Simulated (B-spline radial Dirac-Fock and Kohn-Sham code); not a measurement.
## X-ray scattering factor of Md⁸⁺

System: mendelevium as Md⁸⁺, configuration [Rn] 5f7.

Input of the calculation (task.json; shells as n, l, electrons):

```json
{"items": [{
  "Z": 101,
  "q": 8,
  "cfg": [[1, 0, 2], [2, 0, 2], [2, 1, 6], [3, 0, 2], [3, 1, 6], [3, 2, 10], [4, 0, 2], [4, 1, 6], [4, 2, 10], [4, 3, 14], [5, 0, 2], [5, 1, 6], [5, 2, 10], [5, 3, 7], [6, 0, 2], [6, 1, 6]],
  "A": 258,
  "rrms": 5.8921,
  "do": ["scatter"],
  "s": [0.0, 0.05, 0.1, 0.15, 0.2, 0.25, 0.3, 0.35, 0.4, 0.45, 0.5, 0.6, 0.7, 0.8, 0.9, 1.0, 1.1, 1.2, 1.4, 1.6, 1.8, 2.0, 2.5, 3.0, 3.5, 4.0, 5.0, 6.0],
  "pz": [0, 0.1, 0.2, 0.3, 0.4, 0.5, 0.6, 0.8, 1.0, 1.2, 1.4, 1.6, 1.8, 2.0, 2.5, 3.0, 4.0, 5.0, 7.0, 10.0, 15.0, 20.0, 30.0, 40.0, 60.0, 100.0],
  "hv_scatter": [1000, 5000, 8047.8, 10000, 30000, 50000, 100000, 1000000]
}]}
```

Run with: `python xray_run.py task.json out`

The computed values come from a B-spline atomic structure program: Dirac-Fock densities. f₀ is the Fourier transform of the spherical electron density, S the Waller-Hartree incoherent function, and s = sin θ/λ. The electron scattering factor follows from the Mott-Bethe formula f_e = 0.023934 Å⁻¹·(Z − f₀)/s².

```tsv
s (Å⁻¹)	f₀	S	f_e (Å)
0	93.000	0.000	–
0.05	92.375	0.602	82.569
0.1	90.568	2.252	24.968
0.15	87.763	4.581	14.081
0.2	84.224	7.197	10.038
0.25	80.244	9.843	7.948
0.3	76.093	12.417	6.624
0.35	71.988	14.904	5.668
0.4	68.080	17.299	4.924
0.45	64.451	19.585	4.320
0.5	61.129	21.740	3.817
0.6	55.363	25.660	3.034
0.7	50.557	29.208	2.464
0.8	46.462	32.536	2.040
0.9	42.908	35.674	1.717
1	39.786	38.614	1.465
1.1	37.019	41.361	1.266
1.2	34.544	43.914	1.105
1.4	30.250	48.396	0.864
1.6	26.589	52.057	0.696
1.8	23.431	55.102	0.573
2	20.758	57.772	0.480
2.5	16.126	63.585	0.325
3	13.604	68.510	0.232
3.5	11.925	72.485	0.174
4	10.419	75.541	0.135
5	7.742	79.777	0.089
6	5.996	82.667	0.063
```

f₀ starts at the number of electrons, 93, and has fallen to half at s ≈ 0.80 Å⁻¹. The sum of ⟨r²⟩ over the electrons is 34.21 bohr². For an ion f_e diverges as s goes to zero, because of the net charge.
